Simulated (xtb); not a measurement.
xtb input (GFN2-xTB):

```bash
xtb mol.xyz --gfn 2 --sp --chrg 1 --uhf 1
```
mol.xyz:
```
4

C     -0.99068060     0.19143410    -0.16200049
S      0.56573450    -0.10931967     0.09251142
H     -1.32804142     1.00501434    -0.80207335
H     -1.77962703    -0.40450423     0.29389360
```

Output:

```
-----------------------------------------------------------
     |                   =====================                   |
     |                           x T B                           |
     |                   =====================                   |
     |                         S. Grimme                         |
     |          Mulliken Center for Theoretical Chemistry        |
     |                    University of Bonn                     |
      -----------------------------------------------------------

   xtb is free software: you can redistribute it and/or modify it under
   the terms of the GNU Lesser General Public License as published by
   the Free Software Foundation, either version 3 of the License, or
   (at your option) any later version.

   xtb is distributed in the hope that it will be useful,
   but WITHOUT ANY WARRANTY; without even the implied warranty of
   MERCHANTABILITY or FITNESS FOR A PARTICULAR PURPOSE.  See the
   GNU Lesser General Public License for more details.

   Cite this work as:
   * C. Bannwarth, E. Caldeweyher, S. Ehlert, A. Hansen, P. Pracht,
     J. Seibert, S. Spicher, S. Grimme, WIREs Comput. Mol. Sci., 2020, 11,
     e01493. DOI: 10.1002/wcms.1493

   for GFN2-xTB:
   * C. Bannwarth, S. Ehlert and S. Grimme., J. Chem. Theory Comput., 2019,
     15, 1652-1671. DOI: 10.1021/acs.jctc.8b01176
   for GFN1-xTB:
   * S. Grimme, C. Bannwarth, P. Shushkov, J. Chem. Theory Comput., 2017,
     13, 1989-2009. DOI: 10.1021/acs.jctc.7b00118
   for GFN0-xTB:
   * P. Pracht, E. Caldeweyher, S. Ehlert, S. Grimme, ChemRxiv, 2019, preprint.
     DOI: 10.26434/chemrxiv.8326202.v1
   for GFN-FF:
   * S. Spicher and S. Grimme, Angew. Chem. Int. Ed., 2020, 59, 15665-15673.
     DOI: 10.1002/anie.202004239

   for ALPB and GBSA implicit solvation:
   * S. Ehlert, M. Stahn, S. Spicher, S. Grimme, J. Chem. Theory Comput.,
     2021, 17, 4250-4261. DOI: 10.1021/acs.jctc.1c00471

   for ddCOSMO and CPCM-X implicit solvation:
   * M. Stahn, S. Ehlert, S. Grimme, J. Phys. Chem. A,
     2023, XX, XXXX-XXXX. DOI: 10.1021/acs.jpca.3c04382

   for DFT-D4:
   * E. Caldeweyher, C. Bannwarth and S. Grimme, J. Chem. Phys., 2017,
     147, 034112. DOI: 10.1063/1.4993215
   * E. Caldeweyher, S. Ehlert, A. Hansen, H. Neugebauer, S. Spicher,
     C. Bannwarth and S. Grimme, J. Chem. Phys., 2019, 150, 154122.
     DOI: 10.1063/1.5090222
   * E. Caldeweyher, J.-M. Mewes, S. Ehlert and S. Grimme, Phys. Chem. Chem. Phys.
     2020, 22, 8499-8512. DOI: 10.1039/D0CP00502A

   for sTDA-xTB:
   * S. Grimme and C. Bannwarth, J. Chem. Phys., 2016, 145, 054103.
     DOI: 10.1063/1.4959605

   in the mass-spec context:
   * V. Asgeirsson, C. Bauer and S. Grimme, Chem. Sci., 2017, 8, 4879.
     DOI: 10.1039/c7sc00601b
   * J. Koopman and S. Grimme, ACS Omega 2019, 4, 12, 15120-15133.
     DOI: 10.1021/acsomega.9b02011

   for metadynamics refer to:
   * S. Grimme, J. Chem. Theory Comput., 2019, 155, 2847-2862
     DOI: 10.1021/acs.jctc.9b00143

   for SPH calculations refer to:
   * S. Spicher and S. Grimme, J. Chem. Theory Comput., 2021, 17, 1701-1714
     DOI: 10.1021/acs.jctc.0c01306

   for ONIOM refer to:
   * C. Plett, A. Katbashev, S. Ehlert, S. Grimme, M. Bursch,
     Phys. Chem. Chem. Phys., 2023, 25, 17860-17868. DOI: 10.1039/D3CP02178E

   for DIPRO refer to:
   * J. Kohn, N. Gildemeister, S. Grimme, D. Fazzi, A. Hansen,
     J. Chem. Phys., 2023, just accepted.

   for PTB refer to:
   * S. Grimme, M. Mueller, A. Hansen, J. Chem. Phys., 2023, 158, 124111.
     DOI: 10.1063/5.0137838

   with help from (in alphabetical order)
   P. Atkinson, C. Bannwarth, F. Bohle, G. Brandenburg, E. Caldeweyher
   M. Checinski, S. Dohm, S. Ehlert, S. Ehrlich, I. Gerasimov, C. Hölzer
   A. Katbashev, J. Kohn, J. Koopman, C. Lavigne, S. Lehtola, F. März, M. Müller,
   F. Musil, H. Neugebauer, J. Pisarek, C. Plett, P. Pracht, F. Pultar,
   J. Seibert, P. Shushkov, S. Spicher, M. Stahn, M. Steiner, T. Strunk,
   J. Stückrath, T. Rose, and J. Unsleber

   ID    Z sym.   atoms
    1    6 C      1
    2   16 S      2
    3    1 H      3, 4

           -------------------------------------------------
          |                Calculation Setup                |
           -------------------------------------------------

           -------------------------------------------------
          |                 G F N 2 - x T B                 |
           -------------------------------------------------

        Reference                      10.1021/acs.jctc.8b01176
      * Hamiltonian:
        H0-scaling (s, p, d)           1.850000    2.230000    2.230000
        zeta-weighting                 0.500000
      * Dispersion:
        s8                             2.700000
        a1                             0.520000
        a2                             5.000000
        s9                             5.000000
      * Repulsion:
        kExp                           1.500000    1.000000
        rExp                           1.000000
      * Coulomb:
        alpha                          2.000000
        third order                    shell-resolved
        anisotropic                    true
        a3                             3.000000
        a5                             4.000000
        cn-shift                       1.200000
        cn-exp                         4.000000
        max-rad                        5.000000

          ...................................................
          :                      SETUP                      :
          :.................................................:
          :  # basis functions                  16          :
          :  # atomic orbitals                  15          :
          :  # shells                            7          :
          :  # electrons                        11          :
          :  max. iterations                   250          :
          :  Hamiltonian                  GFN2-xTB          :
          :  restarted?                      false          :
          :  GBSA solvation                  false          :
          :  PC potential                    false          :
          :  electronic temp.          300.0000000     K    :
          :  accuracy                    1.0000000          :
          :  -> integral cutoff          0.2500000E+02      :
          :  -> integral neglect         0.1000000E-07      :
          :  -> SCF convergence          0.1000000E-05 Eh   :
          :  -> wf. convergence          0.1000000E-03 e    :
          :  Broyden damping             0.4000000          :
          :  net charge                          1          :
          :  unpaired electrons                  1          :
          ...................................................

 iter      E             dE          RMSdq      gap      omega  full diag
   1     -5.8151486 -0.581515E+01  0.830E+00    1.24       0.0  T
   2     -5.8303346 -0.151859E-01  0.678E+00    2.43       1.0  T
   3     -5.9050736 -0.747391E-01  0.258E+00    1.76       1.0  T
   4     -5.9051941 -0.120488E-03  0.859E-01    1.85       1.0  T
   5     -5.9055712 -0.377120E-03  0.351E-01    1.82       1.0  T
   6     -5.9056207 -0.494811E-04  0.581E-02    1.81       1.0  T
   7     -5.9056195  0.117529E-05  0.346E-02    1.81       1.4  T
   8     -5.9056217 -0.211884E-05  0.121E-02    1.81       4.1  T
   9     -5.9056219 -0.253685E-06  0.492E-03    1.81      10.2  T
  10     -5.9056220 -0.431085E-07  0.621E-04    1.81      80.6  T
  11     -5.9056220 -0.581929E-09  0.320E-04    1.81     156.3  T

   *** convergence criteria satisfied after 11 iterations ***

         #    Occupation            Energy/Eh            Energy/eV
      -------------------------------------------------------------
         1        2.0000           -1.0073540             -27.4115
         2        2.0000           -0.8494967             -23.1160
         3        2.0000           -0.7657452             -20.8370
         4        2.0000           -0.7465030             -20.3134
         5        2.0000           -0.7112928             -19.3553
         6        1.0000           -0.6410257             -17.4432 (HOMO)
         7                         -0.5745910             -15.6354 (LUMO)
         8                         -0.3899984             -10.6124
         9                         -0.2654811              -7.2241
        10                         -0.2644940              -7.1972
        11                         -0.2441383              -6.6433
       ...                                ...                  ...
        15                          0.4247247              11.5573
      -------------------------------------------------------------
                  HL-Gap            0.0664347 Eh            1.8078 eV
             Fermi-level           -0.6419838 Eh          -17.4693 eV

 SCC (total)                   0 d,  0 h,  0 min,  0.002 sec
 SCC setup                      ...        0 min,  0.000 sec (  3.957%)
 Dispersion                     ...        0 min,  0.000 sec (  1.174%)
 classical contributions        ...        0 min,  0.000 sec (  0.876%)
 integral evaluation            ...        0 min,  0.000 sec ( 12.588%)
 iterations                     ...        0 min,  0.001 sec ( 58.126%)
 molecular gradient             ...        0 min,  0.000 sec ( 17.926%)
 printout                       ...        0 min,  0.000 sec (  4.897%)

         :::::::::::::::::::::::::::::::::::::::::::::::::::::
         ::                     SUMMARY                     ::
         :::::::::::::::::::::::::::::::::::::::::::::::::::::
         :: total energy              -5.840494948385 Eh    ::
         :: gradient norm              0.029751646630 Eh/a0 ::
         :: HOMO-LUMO gap              1.807779320344 eV    ::
         ::.................................................::
         :: SCC energy                -5.905621950265 Eh    ::
         :: -> isotropic ES            0.123037989916 Eh    ::
         :: -> anisotropic ES         -0.010806505356 Eh    ::
         :: -> anisotropic XC          0.006675420467 Eh    ::
         :: -> dispersion             -0.000896409496 Eh    ::
         :: repulsion energy           0.065127001880 Eh    ::
         :: add. restraining           0.000000000000 Eh    ::
         :: total charge               1.000000000000 e     ::
         :::::::::::::::::::::::::::::::::::::::::::::::::::::

           -------------------------------------------------
          |                Property Printout                |
           -------------------------------------------------

    * Orbital Energies and Occupations

         #    Occupation            Energy/Eh            Energy/eV
      -------------------------------------------------------------
         1        2.0000           -1.0073540             -27.4115
         2        2.0000           -0.8494967             -23.1160
         3        2.0000           -0.7657452             -20.8370
         4        2.0000           -0.7465030             -20.3134
         5        2.0000           -0.7112928             -19.3553
         6        1.0000           -0.6410257             -17.4432 (HOMO)
         7                         -0.5745910             -15.6354 (LUMO)
         8                         -0.3899984             -10.6124
         9                         -0.2654811              -7.2241
        10                         -0.2644940              -7.1972
        11                         -0.2441383              -6.6433
        12                         -0.1887911              -5.1373
        13                         -0.0687898              -1.8719
        14                          0.0557234               1.5163
        15                          0.4247247              11.5573
      -------------------------------------------------------------
Note: The following floating-point exceptions are signalling: IEEE_DENORMAL
normal termination of xtb
                  HL-Gap            0.0664347 Eh            1.8078 eV
             Fermi-level           -0.6419838 Eh          -17.4693 eV

     #   Z          covCN         q      C6AA      α(0)
     1   6 C        2.825    -0.080    29.991     8.974
     2  16 S        0.977     0.645   115.857    18.205
     3   1 H        0.925     0.217     1.014     1.575
     4   1 H        0.925     0.217     1.014     1.575

 Mol. C6AA /au·bohr⁶  :        332.795176
 Mol. C8AA /au·bohr⁸  :      12483.449185
 Mol. α(0) /au        :         30.329011

Wiberg/Mayer (AO) data.
largest (>0.10) Wiberg bond orders for each atom

 ---------------------------------------------------------------------------
     #   Z sym  total        # sym  WBO       # sym  WBO       # sym  WBO
 ---------------------------------------------------------------------------
     1   6 C    3.916 --     2 S    2.145     4 H    0.885     3 H    0.885
     2  16 S    2.266 --     1 C    2.145
     3   1 H    0.950 --     1 C    0.885
     4   1 H    0.950 --     1 C    0.885
 ---------------------------------------------------------------------------

Topologies differ in total number of bonds
Writing topology from bond orders to xtbtopo.mol

molecular dipole:
                 x           y           z       tot (Debye)
 q only:       -0.437       0.084      -0.072
   full:       -0.521       0.101      -0.085       1.366
molecular quadrupole (traceless):
                xx          xy          yy          xz          yz          zz
 q only:        3.532      -0.849      -1.504       0.744      -1.099      -2.028
  q+dip:        4.017      -0.836      -1.566       0.752      -1.824      -2.452
   full:        3.302      -0.743      -1.350       0.659      -1.251      -1.953

           -------------------------------------------------
          | TOTAL ENERGY               -5.840494948385 Eh   |
          | GRADIENT NORM               0.029751646630 Eh/α |
          | HOMO-LUMO GAP               1.807779320344 eV   |
           -------------------------------------------------

------------------------------------------------------------------------
------------------------------------------------------------------------
 total:
 SCF:
```
